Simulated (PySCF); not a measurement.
Ga(H)(F)2(NH3) (F2GaH4N), SMILES N.[GaH]([F])[F] (of its parts, which are bonded in the computed structure), neutral, multiplicity 1.

The structure is a stationary point at PBE-D3(BJ)/def2-SVP.

Method: PBE-D3(BJ)/def2-SVP (PySCF).

Frequencies are harmonic and unscaled.

Computed normal modes with their intensities:
```tsv
mode	ν (cm⁻¹)	IR (km/mol)	moving atoms (share of kinetic energy)
1	102	4.5	F 43 %, H 26 %, N 24 %
2	155	27.1	F 47 %, H 19 %, N 17 %, Ga 17 %
3	158	0.3	H 94 %
4	193	15.0	F 79 %, Ga 19 %
5	361	19.0	N 61 %, Ga 22 %, H 16 %
6	510	56.9	H 86 %
7	539	17.1	H 83 %, N 9 %
8	618	43.1	H 71 %, F 18 %, N 11 %
9	623	56.3	H 81 %, F 11 %
10	638	77.7	F 66 %, Ga 16 %, H 15 %
11	666	109.2	F 62 %, Ga 27 %, H 10 %
12	1117	171.9	H 82 %, N 18 %
13	1549	26.1	H 95 %
14	1578	21.3	H 95 %
15	1967	118.3	H 99 %
16	3375	15.0	H 98 %
17	3501	62.2	H 92 %, N 8 %
18	3524	47.2	H 92 %, N 8 %
```
